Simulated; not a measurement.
Geometry optimisation, RKS B3LYP/STO-3G.

The input (input.yaml):

```yaml
crystal:
  periodic: [false, false, false]
  atoms:
    - { symbol: Li, position_ang: [-0.054, 0.0046, -3.5649] }
    - { symbol: C, position_ang: [0.5629, -0.0638, 1.5204] }
    - { symbol: C, position_ang: [-0.5788, 0.0129, 0.5603] }
    - { symbol: C, position_ang: [-0.2049, 0.0671, -0.9477] }
    - { symbol: O, position_ang: [-1.7323, 0.0216, 0.8636] }
    - { symbol: H, position_ang: [0.495, -1.0074, 2.0632] }
    - { symbol: H, position_ang: [1.5384, 0.0164, 1.0535] }
    - { symbol: H, position_ang: [0.447, 0.7206, 2.268] }
    - { symbol: H, position_ang: [-0.6439, -0.8467, -1.3835] }
    - { symbol: H, position_ang: [-0.7077, 0.9642, -1.3421] }
    - { symbol: H, position_ang: [0.8784, 0.1105, -1.0907] }
total_charge: 1
basis:
  gaussian: { orbitals: STO-3G }
hamiltonian:
  xc: b3lyp
relax:
  f_tol: 0.02
  max_steps: 40
scf:
  lower_state_search: "off"
```

Launched with:

```bash
$ dft run input.yaml --threads 1 --pin off --max-ram 2048MiB --backend cpu --events-out ev --progress --plain --runs-dir out
```

Problem. Where does it end, and by what steps?

Solution. The forces met the threshold. The force dipped under the threshold on the way, but the program's further checks kept it going. Limits of this set-up: minimal basis, the dipole of an ion depends on the origin. After 25 steps the energy has fallen by 0.517 eV; O5 moved furthest, 0.95 Å. Joined: Li1–C4.

```
step  energy less start (eV)  largest force component (eV/Å)  accepted
   0                  0.0000                           5.488       yes
   1                 -0.3900                           0.763       yes
   2                 -0.4347                           0.450       yes
   3                 -0.4418                           0.151       yes
   4                 -0.4431                           0.049       yes
   5                 -0.4463                           0.083       yes
   6                 -0.4489                           0.132       yes
   7                 -0.4483                           0.495        no
   8                 -0.4537                           0.111       yes
   9                 -0.4607                           0.229       yes
  10                 -0.4592                           0.693        no
  11                 -0.4693                           0.149       yes
  12                 -0.4778                           0.109       yes
  13                 -0.4786                           0.471       yes
  14                 -0.5021                           0.040       yes
  15                 -0.4403                           1.735        no
  16                 -0.5074                           0.042       yes
  17                 -0.5114                           0.189       yes
  18                 -0.5133                           0.371       yes
  19                 -0.5138                           0.239       yes
  20                 -0.5151                           0.177       yes
  21                 -0.5164                           0.009       yes
  22                 -0.5167                           0.032       yes
  23                 -0.5169                           0.042       yes
  24                 -0.5170                           0.027       yes
  25                 -0.5171                           0.016       yes
```

```xyz
11
Properties=species:S:1:pos:R:3
Li 0.027 -0.288 -3.193
C 0.537 -0.171 1.514
C -0.559 0.357 0.550
C -0.245 0.049 -1.021
O -1.598 0.962 0.855
H 0.663 -1.259 1.388
H 1.500 0.324 1.297
H 0.240 0.048 2.552
H -0.198 -1.060 -1.117
H -1.099 0.501 -1.579
H 0.731 0.538 -1.246
```

Whether the end is a true minimum wasn't checked by a vibrational analysis.

Run time: 64 s on 1 thread of Intel(R) Xeon(R) Processor @ 2.70GHz, on a shared host, peak memory 0.12 GiB.
